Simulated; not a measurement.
Pu81+, 13 electrons, occupied as [Ne] 3s2 3p1.

All-electron calculation, Dirac Kohn-Sham, relativistic LDA (MacDonald-Vosko exchange, VWN5 correlation), spin-unpolarised, spherical densities, finite nucleus; open shells fill j = l - 1/2 first; Fermi nuclear charge, rms radius 5.8948 fm. Program: a radial shooting solver on a logarithmic mesh with Libxc functionals.

Energy parts (Ry):
part                       energy
total                 -40862.5656
kinetic                53534.4341
electron-nucleus      -96981.0163
Hartree                 2857.2772
exchange-correlation    -273.2606

Orbitals (lengths in bohr, moments of r in powers of bohr):
| orbital | occ. | eigenvalue (Ry) | <r^4> | small-component weight |
|---|---|---|---|---|
| 1s1/2 | 2 | -9480.564 | 1.778e-07 | 1.33e-01 |
| 2s1/2 | 2 | -2240.140 | 0.00002258 | 3.21e-02 |
| 2p1/2 | 2 | -2192.496 | 0.00001269 | 3.21e-02 |
| 2p3/2 | 4 | -1876.207 | 0.00002415 | 2.72e-02 |
| 3s1/2 | 2 | -911.6573 | 0.0006160 | 1.28e-02 |
| 3p1/2 | 1 | -894.6372 | 0.0004973 | 1.27e-02 |
| 3p3/2 | 0 | -807.2567 | 0.0007542 | 1.14e-02 |

The highest occupied level is 3p1/2 at -12172.2 eV. For comparison, the ionisation energy in NIST's Atomic Spectra Database is 12260 eV (theoretical). In exact Kohn-Sham theory the highest level is minus the ionisation energy; the functional's error, spin-orbit coupling or QED terms that a run lacks, the filling of open shells and the uncertainty of a tabulated value can all part the two. The density falls to 0.001 e/bohr^3 at r = 0.41 bohr.

Beside tabulated values, note that spin-unpolarised runs miss the spin-polarisation part of the exchange energy of open shells.

Timing: the run behind this took 0.04 s on one thread (processor not recorded).
